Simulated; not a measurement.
MoCp(NO)2H (C5H6MoN2O2). Charge 0, multiplicity 1. Geometry PBE0-D4/def2-SVP.

| atom | x (Å) | y (Å) | z (Å) |
| --- | --- | --- | --- |
| Mo1 | 0.163 | 0.820 | -0.262 |
| C2 | -0.803 | -0.623 | 1.360 |
| C3 | 0.546 | -1.029 | 1.146 |
| C4 | 0.660 | -1.481 | -0.197 |
| C5 | -0.619 | -1.356 | -0.813 |
| C6 | -1.518 | -0.826 | 0.150 |
| H7 | -1.216 | -0.234 | 2.290 |
| H8 | 1.346 | -1.009 | 1.885 |
| H9 | 1.562 | -1.869 | -0.668 |
| H10 | -0.867 | -1.625 | -1.839 |
| H11 | -2.573 | -0.615 | -0.010 |
| N12 | 0.994 | 1.370 | -1.774 |
| O13 | 1.557 | 1.644 | -2.752 |
| N14 | 0.807 | 2.202 | 0.716 |
| O15 | 1.246 | 3.031 | 1.399 |
| H16 | -1.285 | 1.600 | -0.632 |

In the def2 sets Mo takes a core potential; there is no spin–orbit coupling.

Task: Estimate the orbital energies around the gap (eV) with PBE-D4/def2-SVP, PBE-D4/def2-TZVP, BLYP-D4/def2-TZVP, r2SCAN-D4/def2-TZVP, PBE0-D4/def2-TZVP.

Result: 
```
orbital  PBE-D4/def2-SVP  PBE-D4/def2-TZVP  BLYP-D4/def2-TZVP  r2SCAN-D4/def2-TZVP  PBE0-D4/def2-TZVP
 HOMO−9           -10.27            -10.27             -10.21               -10.69             -11.90
 HOMO−8           -10.27            -10.27             -10.08               -10.67             -11.86
 HOMO−7            -9.84             -9.85              -9.75               -10.22             -11.43
 HOMO−6            -9.83             -9.83              -9.74               -10.20             -11.42
 HOMO−5            -7.37             -7.40              -7.26                -7.67              -8.65
 HOMO−4            -7.20             -7.27              -7.12                -7.54              -8.47
 HOMO−3            -7.10             -7.10              -6.91                -7.31              -8.21
 HOMO−2            -6.27             -6.31              -6.15                -6.46              -7.21
 HOMO−1            -5.48             -5.54              -5.41                -5.73              -6.68
   HOMO            -5.21             -5.28              -5.15                -5.46              -6.38
   LUMO            -3.50             -3.55              -3.43                -3.51              -2.71
 LUMO+1            -1.86             -1.92              -1.82                -1.85              -1.19
 LUMO+2            -1.28             -1.34              -1.23                -1.17              -0.44
 LUMO+3            -1.10             -1.19              -1.11                -1.06              -0.28
 LUMO+4            -0.61             -0.71              -0.65                -0.47               0.12
 LUMO+5            -0.25             -0.38              -0.31                -0.09               0.53
```

Wall time of the runs with 16 atoms in the input: PBE-D4/def2-SVP single point, 3.2 s; BLYP-D4/def2-TZVP single point, 7 s; PBE-D4/def2-TZVP single point, 7 s; r2SCAN-D4/def2-TZVP single point, 13 s; PBE0-D4/def2-TZVP single point, 18 s. They ran on 4 threads of Arm Neoverse V2. Launch command: `dft run in.yaml --threads 4 --pin off --events-out ev --progress --plain --max-ram 4787MiB`. This isn't a like-for-like benchmark. The hosts were shared, so the times are rough. The program was a development build.
